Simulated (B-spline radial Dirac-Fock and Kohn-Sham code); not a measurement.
# Ionisation energies of francium ions, computed and tabulated

Level of theory: Dirac-Fock (average of configuration) total-energy differences with a finite nucleus, the Breit interaction including its frequency dependence, and self-energy and vacuum-polarisation corrections; a radial B-spline solver. Each value is the difference of the configuration-average energies of two neighbouring ions in their tabulated ground configurations. Correlation and solid-state effects are left out. NIST's values refer to the lowest levels; many for high charge states are themselves semi-empirical or theoretical. Where a p, d or f shell is open in either ion the computed value averages over both j values and all terms, while the table refers to the lowest levels; that difference holds spin-orbit splitting (largest in heavy or highly charged ions), term energies where several electrons share open shells, and correlation, and it can reach 10 % or more.

```csv
ion,configuration,computed (eV),NIST (eV),kind,NIST − computed (eV)
Fr⁸⁺,[Xe] 4f14 5d10 6s1,120.4,120 ± 2.2,theoretical,-0.44
Fr⁹⁺,[Xe] 4f14 5d10,181.1,179 ± 2.2,theoretical,-2.08
Fr¹⁰⁺,[Xe] 4f14 5d9,203.0,200 ± 2.4,theoretical,-2.95
Fr¹¹⁺,[Xe] 4f14 5d8,225.4,222.1 ± 2.5,theoretical,-3.26
Fr¹²⁺,[Xe] 4f14 5d7,248.3,245 ± 3,theoretical,-3.29
Fr¹³⁺,[Xe] 4f14 5d6,271.7,269 ± 3,theoretical,-2.72
Fr¹⁴⁺,[Xe] 4f14 5d5,295.6,293 ± 3,theoretical,-2.64
Fr¹⁵⁺,[Xe] 4f14 5d4,320.0,324 ± 3,theoretical,+3.97
Fr¹⁶⁺,[Xe] 4f14 5d3,344.9,349 ± 3,theoretical,+4.12
Fr¹⁷⁺,[Xe] 4f14 5d2,370.2,375 ± 3,theoretical,+4.82
Fr¹⁸⁺,[Xe] 4f14 5d1,395.9,400 ± 3,theoretical,+4.07
Fr¹⁹⁺,[Xe] 4f14,526.3,530 ± 30,theoretical,+3.65
Fr²⁰⁺,[Kr] 4d10 4f14 5s2 5p5,555.2,560 ± 30,theoretical,+4.79
Fr²¹⁺,[Kr] 4d10 4f14 5s2 5p4,584.4,590 ± 30,theoretical,+5.57
Fr²²⁺,[Kr] 4d10 4f14 5s2 5p3,614.0,620 ± 30,theoretical,+6.00
```

Task: Where in this range is the largest relative jump, and why?

Result: From Fr⁸⁺ (120.4 eV) to Fr⁹⁺ (181.1 eV), a factor of 1.50. The configuration goes from [Xe] 4f14 5d10 6s1 to [Xe] 4f14 5d10, so the next electron comes out of a deeper subshell.
